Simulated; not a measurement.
Species: U4+. Configuration: [Rn] 5f2 (the NIST ground configuration). All-electron calculation, Dirac Kohn-Sham, PBEsol, spin-unpolarised, spherical densities, finite nucleus; open shells are shared between the two j in proportion to 2j + 1; Fermi nuclear charge, rms radius 5.8571 fm. Program: a radial shooting solver on a logarithmic mesh with Libxc functionals.

Normalised radial functions P(r) = r R(r) (large component), r in bohr:

r,5d3/2
0.0008619,0.0001
0.001003,0.0001
0.001168,0.0001
0.00136,0.0001
0.001571,0.0002
0.001828,0.0003
0.002129,0.0004
0.002478,0.0005
0.002885,0.0007
0.003358,0.0010
0.00391,0.0015
0.004551,0.0021
0.005299,0.0030
0.006168,0.0043
0.007181,0.0062
0.00836,0.0089
0.009655,0.0125
0.01124,0.0178
0.01308,0.0253
0.01523,0.0357
0.01773,0.0501
0.02064,0.0697
0.02403,0.0957
0.02798,0.1297
0.03257,0.1725
0.03792,0.2247
0.04414,0.2851
0.05139,0.3504
0.05983,0.4141
0.06909,0.4636
0.08043,0.4907
0.09364,0.4758
0.109,0.4028
0.1269,0.2619
0.1477,0.0561
0.172,-0.1925
0.2002,-0.4411
0.2331,-0.6305
0.2714,-0.6998
0.3159,-0.6058
0.3678,-0.3418
0.4281,0.0530
0.4944,0.4764
0.5756,0.8822
0.6701,1.1593
0.7801,1.2571
0.9082,1.1781
1.057,0.9721
1.231,0.7112
1.433,0.4614
1.668,0.2639
1.942,0.1315
2.261,0.0562
2.632,0.0202
3.039,0.0064
3.538,0.0015
4.119,0.0003
4.795,0.0000
5.583,0.0000
6.499,0.0000
7.566,0.0000

5d3/2: eigenvalue -141.47 eV, 2 radial nodes at r = 0.153, 0.420 bohr, <r> = 0.865 bohr, 90 % of the charge inside 1.26 bohr.

The run behind this took 0.28 s of wall time on one thread (processor not recorded).
